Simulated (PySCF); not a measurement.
Write Cartesian coordinates for `c1(I)cccc(N)c1` as optimised with PBE0-D3(BJ)/def2-SVP.

```xyz
14
C6H6IN angstrom
N     -2.262   -0.595   -0.134
C     -0.942   -0.209   -0.065
C     -0.559    1.114   -0.345
C      0.781    1.481   -0.317
C      1.781    0.557   -0.012
C      1.393   -0.753    0.265
I      2.866   -2.185    0.729
C      0.060   -1.147    0.245
H     -2.957    0.135   -0.061
H     -2.517   -1.451    0.340
H     -1.324    1.855   -0.590
H      1.057    2.515   -0.536
H      2.830    0.851    0.009
H     -0.215   -2.180    0.465
```

Orientation and origin are arbitrary. Atoms count from 1 in this order. Of the pairs four or more bonds apart, H10···H14 is among the closest relative to their van der Waals radii: 2.42 Å, 101 % of the sum of Bondi's values. The 6-membered ring C2–C3–C4–C5–C6–C8 has internal angles of 117.8° to 122.0°; it is planar, 0.00 Å rms from its mean plane, widest ring torsion 0°. The 8 heavy atoms lie in one plane (0.011 Å rms). N1 (aniline-type nitrogen) is pyramidal (angles 117.1°, 116.9° and 113.8°, sum 347.8°, 0.23 Å off the plane of its three neighbours).

Bonds between heavy atoms (Å): N1–C2 1.377, C2–C3 1.406, C3–C4 1.389, C4–C5 1.395, C5–C6 1.394, C6–I7 2.106, C6–C8 1.391, C2–C8 1.407.

Computed with PBE0-D3(BJ)/def2-SVP geometry optimisation, gas phase, def2 core potentials past Kr (PySCF).

Point group: near Cs, missed by 0.29 Å at most; the miss may be what the optimiser left on a soft mode. Stationary, but not proved a minimum.

The run took 2.0 min on an Arm Neoverse V2 with one thread, no GPU, shared host with 96 logical CPUs at a one-minute load of 14, and the process peaked at 0.63 GiB of memory. These figures are those of the optimisation.
